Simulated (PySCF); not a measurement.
Level of theory: PBE-D3(BJ)/def2-TZVP // BP86-D3(BJ)/def2-SVP in PySCF 2.14.0. Gas-phase values, no solvent. One relaxed conformer stands for a flexible species; it need not be the lowest. 

Reference species: [Zn(OCH3)(Cl)] (neutral, multiplicity 1).

```yaml
charge on the central atom (Mulliken): 0.50 e
charge on the central atom (meta-Löwdin): 1.21 e
```

Changed species: [Zn(OCH3)(OH)] (Y = OH; the reference has Y = Cl).

Give the shifts of the charge on the central atom (Mulliken) and charge on the central atom (meta-Löwdin).

the charge on the central atom (Mulliken) decreases by 0.02 e, to 0.48 e; the charge on the central atom (meta-Löwdin) goes up by 0.02 e, to 1.23 e.
